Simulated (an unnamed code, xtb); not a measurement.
**CH5BFLiSi: 4 structures ranked**

4 gas-phase structures of CH5BFLiSi, found in a search over its isomers (lower ones may exist). Each was relaxed with GFN2-xTB:

A. `[Li][SiH2]CBF`, a singlet
B. a singlet given by its coordinates
C. `[Li][Si@H](F)CB`, a singlet
D. a singlet given by its coordinates

B (Å):

| atom | x (Å) | y (Å) | z (Å) |
| --- | --- | --- | --- |
| C | -2.5544 | -1.2305 | 0.4501 |
| B | -1.9029 | -2.4436 | 0.9475 |
| F | -0.1787 | -0.1150 | -0.4116 |
| Li | -0.0488 | -1.2557 | 0.9019 |
| Si | -1.8996 | -0.0217 | -0.7567 |
| H | -3.6070 | -1.0866 | 0.6831 |
| H | -0.7153 | -2.6986 | 0.6152 |
| H | -2.4229 | -3.2258 | 1.6520 |
| H | -1.8036 | -0.2691 | -2.1985 |
| H | -2.0707 | 1.4174 | -0.5468 |

Close contacts (Å): C1–B2 1.46, C1–Si5 1.83, B2–Li4 2.20, F3–Li4 1.74, F3–Si5 1.76, C1–H6 1.09, B2–H7 1.26, B2–H8 1.17, Li4–H7 1.62, Si5–H9 1.47, Si5–H10 1.46.

D (Å):

```yaml
atoms:
  - { symbol: C, position_ang: [-1.6678, -1.4050, -0.2609] }
  - { symbol: B, position_ang: [-0.2625, -1.6746, 0.0656] }
  - { symbol: F, position_ang: [0.3473, 0.7211, -1.1799] }
  - { symbol: Li, position_ang: [-1.1391, 0.6377, -0.1967] }
  - { symbol: Si, position_ang: [1.0753, -0.9183, -1.1322] }
  - { symbol: H, position_ang: [-2.4886, -1.8370, 0.3014] }
  - { symbol: H, position_ang: [-1.9851, -1.1334, -1.2770] }
  - { symbol: H, position_ang: [0.0176, -2.2610, 1.0590] }
  - { symbol: H, position_ang: [1.1462, -1.0762, -2.5949] }
  - { symbol: H, position_ang: [2.4259, -0.4418, -0.7847] }
```

Close contacts (Å): C1–B2 1.47, C1–Li4 2.11, B2–Si5 1.95, F3–Li4 1.78, F3–Si5 1.79, C1–H6 1.08, C1–H7 1.10, B2–H8 1.19, Li4–H7 2.24, Si5–H9 1.47, Si5–H10 1.47.

Make a reasoned guess at their ranking by r2SCAN-D4/def2-SVP single-point energy.

Calculated order at r2SCAN-D4/def2-SVP: B (0.0), D (28.0), A (90.4), C (150.7) kJ/mol.

Energies above the lowest of each column, in kJ/mol:

| structure | GFN2-xTB | HF/STO-3G | r2SCAN-D4/def2-SVP |
| --- | --- | --- | --- |
| B | 0.0 | 41.5 | 0.0 |
| D | 15.3 | 0.0 | 28.0 |
| A | 98.6 | 41.3 | 90.4 |
| C | 56.4 | 166.2 | 150.7 |

r2SCAN-D4/def2-SVP puts B lowest; HF/STO-3G picks D. Some further structures that were screened fall inside this span and aren't listed. Flexible structures stand in one conformer each, not always the lowest. No reliable frequencies are at hand for these structures.

Over these structures GFN2-xTB departs from r2SCAN-D4/def2-SVP by 34.8 kJ/mol on average once a common shift is removed. The r2SCAN-D4/def2-SVP energy: about 2.6 s on a shared host (unnamed code).

Hardware used for the timed runs behind this: 2 threads of Intel Xeon at 2.5 GHz (Skylake/Cascade Lake). The machines were shared with other jobs. The unnamed code was a development build.
